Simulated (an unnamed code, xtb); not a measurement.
## Two isomers of BH3NSn−

Structure I: `B[N]=[SnH-]`, a singlet. Structure II: `B=[N][SnH2-]`, a singlet. Both are isolated ions in the gas phase, relaxed with B3LYP-D3(BJ)/def2-SVPD; the shapes shown needn't be the lowest conformers.

I (Å):

```xyz
6

B     0.5947    0.6887   -1.0351
N     0.9149   -0.0916    0.0215
Sn    1.3630   -1.3991    1.4389
H     1.6226   -0.1856    2.7974
H    -0.5703    1.0089   -1.2984
H     1.4446    1.1439   -1.8093
```

II (Å):

```xyz
6

B    -1.0812    0.2193    2.2364
N    -0.7213    0.5651    1.0898
Sn   -0.3193    1.0554   -0.9965
H    -1.4194   -0.1066    3.3217
H     0.1730    2.7632   -0.6191
H     1.4106    0.5062   -0.9111
```

Energies in hartree; the thermal terms are from B3LYP-D3(BJ)/def2-SVPD harmonic frequencies (ideal gas, rigid rotor, one conformer each, 400 K, 1 atm) and include the zero-point energy:

```
                               I           II
E, CCSD(T)/def2-SVPD  −294.613264  −294.618696
    E, MP2/def2-SVPD  −294.566522  −294.572042
  E, MP2/def2-TZVPPD  −294.921542  −294.924762
   zero-point energy     0.028433     0.026606
        H(400 K) − E     0.037140     0.035811
        G(400 K) − E    −0.011881    −0.014222
```

Q: Correct the CCSD(T) difference for the basis set by the MP2 change, then work out ΔE, ΔE₀, ΔH and ΔG for I → II in kJ/mol (1 Eh = 2625.50 kJ/mol) and the equilibrium ratio [II]/[I].

A: 1. Differences II − I: CCSD(T) −0.005432, MP2 in the small set −0.005520, MP2 in the large set −0.003220 Eh.
2. ΔE = −0.005432 + (−0.003220 − (−0.005520)) = −0.003132 Eh = −8.22 kJ/mol.
3. ΔE₀ = ΔE + ΔZPE = −0.003132 + (−0.001827) Eh = −13.02 kJ/mol.
4. ΔH = ΔE + (−0.001329) Eh = −11.71 kJ/mol.
5. ΔG = ΔE + (−0.002341) Eh = −14.37 kJ/mol, so ΔS = (ΔH − ΔG)/T = +6.6 J/(mol K).
6. kT = 1.2667 mEh, so K = [II]/[I] = exp(−ΔG/kT) = exp(+4.32) ≈ 75.

Structure II is favoured at this temperature. An error of 4 kJ/mol in ΔG would change K by a factor of 3.3. HF/STO-3G, r2SCAN-D4/def2-SVPD gave ΔE the other sign. Large T1 diagnostics make the coupled-cluster value less sure. Mirror images and further conformers aren't counted.

As drawn, II has 1 B=N, 1 N–Sn, 1 Sn–H in place of 1 B–N, 1 N=Sn, 1 B–H.

Other levels gave ΔE = −18.9 (GFN2-xTB); +102.3 (HF/STO-3G, GFN2-xTB geometries); +52.0 (r2SCAN-D4/def2-SVPD, GFN2-xTB geometries); −8.6 (B3LYP-D3(BJ)/def2-SVPD); −44.0 (HF/def2-SVPD); −14.5 (MP2/def2-SVPD); −14.3 (CCSD(T)/def2-SVPD) kJ/mol. The correlated steps freeze 6 core orbitals; the filled d shell of Sn is correlated, in a basis made for valence electrons. Atoms past krypton carry core potentials in the def2 sets, without spin–orbit terms. Programs: unnamed code, xtb 6.7.1.

Wall-clock times with 6 atoms in the input: unnamed code (12 runs), 1.5 s to 4.7 min each. They ran on one thread of AMD EPYC (Zen 3). The times give a sense of scale. The hosts were shared with other jobs. The unnamed code was a development build.
